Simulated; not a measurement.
Md3+, 98 electrons, occupied as [Rn] 5f12. Calculated with a radial shooting solver on a logarithmic mesh with Libxc functionals: Dirac Kohn-Sham, Slater X-alpha with alpha = 0.564, spin-unpolarised, spherical densities, finite nucleus; open shells are shared between the two j in proportion to 2j + 1; Fermi nuclear charge, rms radius 5.89 fm (estimated from 0.836 A^(1/3) + 0.57 fm).

Unscreened Slater integrals over Kohn-Sham orbitals (eV). Large and small components are both included.

\begin{tabular}{lr}
integral & value \\ \hline
F0(5f7/2,5f7/2) & 23.123 \\
F2(5f7/2,5f7/2) & 11.368 \\
F4(5f7/2,5f7/2) & 7.3982 \\
F6(5f7/2,5f7/2) & 5.4252 \\
F0(5f7/2,5f5/2) & 23.490 \\
F2(5f7/2,5f5/2) & 11.561 \\
F4(5f7/2,5f5/2) & 7.5305 \\
G2(5f7/2,5f5/2) & 11.541 \\
G4(5f7/2,5f5/2) & 7.5196 \\
G6(5f7/2,5f5/2) & 5.5174 \\
F0(5f7/2,6p3/2) & 17.375 \\
F2(5f7/2,6p3/2) & 7.2940 \\
G2(5f7/2,6p3/2) & 4.4864 \\
G4(5f7/2,6p3/2) & 3.3341 \\
F0(5f7/2,6p1/2) & 19.757 \\
G4(5f7/2,6p1/2) & 4.8347 \\
F0(5f5/2,5f5/2) & 23.875 \\
F2(5f5/2,5f5/2) & 11.775 \\
F4(5f5/2,5f5/2) & 7.6794 \\
F0(5f5/2,6p3/2) & 17.515 \\
F2(5f5/2,6p3/2) & 7.2037 \\
G2(5f5/2,6p3/2) & 4.2507 \\
G4(5f5/2,6p3/2) & 3.1865 \\
F0(5f5/2,6p1/2) & 19.965 \\
G2(5f5/2,6p1/2) & 6.4761 \\
F0(6p3/2,6p3/2) & 15.103 \\
F2(6p3/2,6p3/2) & 8.2522 \\
F0(6p3/2,6p1/2) & 16.316 \\
G2(6p3/2,6p1/2) & 8.0772 \\
F0(6p1/2,6p1/2) & 18.039 \\
\end{tabular}

Time and hardware: the calculation behind this took 0.22 s (wall time) on one thread (processor not recorded).
